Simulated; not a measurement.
`C[Si]N(C)C` + NH₃ → `CN(C)[Si]N` + CH₄ at 400 K and 1 bar (ligand exchange at the Si–C bond).

Isolated molecules relaxed with PBE0-D4/def2-TZVP; ΔE leaves out vibrations. CCSD(T)/CBS is the MP2 limit (def2-TZVPP, def2-QZVPP) plus CCSD(T) − MP2 in def2-TZVPP, frozen cores. This one scheme is used for every species. Each species was taken in one conformer, which may not be the lowest.

| species | CCSD(T)/CBS energy (Eh) | H − E (kJ/mol) | S (J/(mol·K)) |
| --- | --- | --- | --- |
| `C[Si]N(C)C` | -463.33839 | 348.0 | 383.1 |
| NH₃ | -56.50880 | 104.2 | 203.1 |
| `CN(C)[Si]N` | -479.42289 | 320.8 | 383.0 |
| CH₄ | -40.46206 | 131.3 | 197.2 |

H − E and S are ideal-gas, rigid-rotor, harmonic terms from PBE0-D4/def2-TZVP, for one conformer and one mirror image of each species. 1 Eh = 2625.50 kJ/mol, R = 8.31446 J/(mol·K).

**Question.** By hand: ΔE, ΔH, ΔS and ΔG.

**Answer.** ΔE = (-479.42289) + (-40.46206) − (-463.33839) − (-56.50880) = -0.03776 Eh = -99.1 kJ/mol. Δ(H − E) = 320.8 + 131.3 − 348.0 − 104.2 = -0.1, so ΔH = -99.2 kJ/mol. ΔS = 383.0 + 197.2 − 383.1 − 203.1 = -6.0 J/(mol·K). ΔG = -99.2 − 400 × (-6.0)/1000 = -96.8 kJ/mol.

**Question.** By hand: the equilibrium constant, and the temperature at which ΔG would vanish if ΔH and ΔS stayed fixed.

**Answer.** log₁₀ K = −ΔG/(RT ln 10) = 12.6. ΔG = 0 at ΔH/ΔS = 16533 K, far beyond where these terms or the molecules hold.

The number of gas molecules stays the same, so ΔS is small and ΔH decides. A doubt of 5 kJ/mol in ΔE shifts log₁₀ K by 0.7 here. Other conformers and mirror images would add mixing entropy, several J/(mol·K) or more a flexible species. These are equilibria of isolated gas molecules and say nothing of rates. Largest T1 diagnostic: 0.014 (customary marks: 0.02 for closed shells, 0.045 for open ones).

Wall-clock times of runs on species here (4 to 14 atoms): PBE0-D4/def2-TZVPP single point (4 runs), 0.25 to 4 s each on 2 to 4 threads; PBE0-D4/def2-TZVP relaxation (4 runs), 0.85 to 41 s each on 2 to 4 threads; MP2/def2-QZVPP single point (2 runs), 33 to 35 s each on 4 threads; CCSD(T)/def2-TZVPP single point (4 runs), 0.55 s to 4.5 min each on 2 to 4 threads. They ran on various AMD EPYC and Arm Neoverse processors (where recorded). Some hosts were shared with other jobs. The program was a development build.
